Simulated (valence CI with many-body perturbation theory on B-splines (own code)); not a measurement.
The numbers below are computed, except where a source is named.
## From CI to CI+MBPT in Fl33+

Level of theory: relativistic CI+MBPT: three valence electrons over a frozen Dirac-Fock core [Xe] 4f14 5d10, radial functions for each j: 8 s, 8 p, 9 d, 9 f, 6 g, 3 h, 2 i, with the one-electron correlation potential Σ1 (screened to all orders), the two-electron term Σ2, the three-electron term Σ3, Breit, model QED; selected single and double excitations, second order for the rest, scaled by the run's own slope (own B-spline code, finite nucleus).

No measured spectrum was set against this ion. As an estimate, large intervals hold to a few tenths of a per cent, small ones and those within an open d or f shell to about a per cent. The start configuration was taken from a lighter ion of the sequence.

Each rung adds one term. CI alone is the Dirac-Coulomb CI over the frozen core; QED comes last and gives the full result, which names the levels. Energies are above (5f5/2^3) J=9/2 on the same rung, in cm⁻¹.

Levels are named by their leading jj configuration (3d3/2^4 stands for four electrons in 3d with j = 3/2), which in mixed levels can hold well under half, so a name can repeat and another be missing. Letters in brackets count levels of one name in rising energy.

| Level | CI alone |
| --- | --- |
| (5f5/2^3) J=3/2 | 28392 |
| (5f5/2^3) J=5/2 | 47568 |
| (5f5/2^2 5f7/2) J=11/2 [a] | 72291 |
| (5f5/2^2 5f7/2) J=9/2 [a] | 87942 |
| (5f5/2^2 5f7/2) J=5/2 [a] | 98040 |
| (5f5/2^2 5f7/2) J=3/2 [a] | 97797 |
| (5f5/2^2 5f7/2) J=13/2 | 100152 |
| (5f5/2^2 5f7/2) J=7/2 [a] | 100462 |
| (5f5/2^2 5f7/2) J=7/2 [b] | 113122 |
| (5f5/2^2 5f7/2) J=15/2 | 116366 |
| (5f5/2^2 5f7/2) J=5/2 [b] | 121879 |
| (5f5/2^2 5f7/2) J=1/2 | 121981 |
| (5f5/2^2 5f7/2) J=3/2 [b] | 122368 |
| (5f5/2^2 5f7/2) J=11/2 [b] | 126043 |
| (5f5/2^2 5f7/2) J=9/2 [b] | 135983 |
| (5f5/2 5f7/2^2) J=13/2 [a] | 158238 |

Q: What do these energies become with core correlation, Breit and QED?

A: (5f5/2^3) J=3/2 27811 (-581); (5f5/2^3) J=5/2 46504 (-1064); (5f5/2^2 5f7/2) J=11/2 [a] 72918 (+627); (5f5/2^2 5f7/2) J=9/2 [a] 88291 (+350); (5f5/2^2 5f7/2) J=5/2 [a] 97975 (-65); (5f5/2^2 5f7/2) J=3/2 [a] 98600 (+803); (5f5/2^2 5f7/2) J=13/2 98966 (-1186); (5f5/2^2 5f7/2) J=7/2 [a] 100502 (+40); (5f5/2^2 5f7/2) J=7/2 [b] 112401 (-722); (5f5/2^2 5f7/2) J=15/2 113202 (-3164); (5f5/2^2 5f7/2) J=5/2 [b] 120662 (-1218); (5f5/2^2 5f7/2) J=1/2 121158 (-823); (5f5/2^2 5f7/2) J=3/2 [b] 121333 (-1035); (5f5/2^2 5f7/2) J=11/2 [b] 123541 (-2502); (5f5/2^2 5f7/2) J=9/2 [b] 133239 (-2744); (5f5/2 5f7/2^2) J=13/2 [a] 158606 (+368).

Q: How does the ionisation energy move along the ladder, and which term matters most?

A: CI alone 968.00, + Σ1 971.16, + Σ2 973.82, + Σ3 973.80, + Breit 973.56, + QED 973.69 eV. The largest step is Σ1, 3.16 eV.

Timing: the calculation behind this took 2.9 min of wall time on one thread of Intel Xeon at 2.3 GHz. The host was shared, so the time is rough.
